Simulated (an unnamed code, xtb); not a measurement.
One start relaxed at several levels (xtb for GFN2-xTB, else the unnamed code in def2-TZVP; the unnamed code runs restricted): C5H4S (intended: SMILES C=C1C=C1C=S), torsions set: C2-C4-C5-S6 = 120 deg.

```xyz
10

C      0.7914    -1.6730     0.7612
C     -0.0231    -0.6882     0.4173
C     -1.3150    -0.0965     0.3862
C     -0.2584     0.5712    -0.1988
C      0.2485     1.7306    -0.9243
S     -0.3471     2.0990    -2.3991
H      1.8407    -1.6213     0.5044
H      0.4083    -2.5295     1.2990
H     -2.3654    -0.1395     0.6387
H      1.0202     2.3473    -0.4845
```
Charge 0, spin multiplicity 1.

Bonds are judged by distance (1.2 times the sum of covalent radii, 1.32 for bridging hydrogen, 1.5 where pieces are held stiffly; atoms across a flat four-ring of two O, N, S or halogen bridges, and doubly bridged s-block atoms, are not joined).

```tsv
level	first stationary point	lowering from it (kcal/mol)	final structure	point group	C–C bonds (Å)	C–S bonds (Å)	C–H bonds (Å)	lowest mode (cm⁻¹)	rough cost (core-s, shared machine)
GFN2-xTB	minimum	0.0	same bonds	Cs	1.317 to 1.459	1.643	1.064 to 1.086	58	-
PBE0-D3(BJ)	minimum	0.0	same bonds	Cs	1.326 to 1.443	1.621	1.079 to 1.090	60	600
```

PBE0-D3(BJ): Another start of this set ends 1.26 kcal/mol lower at this level (same bonds; that end against this one: another conformation or arrangement; Cs).
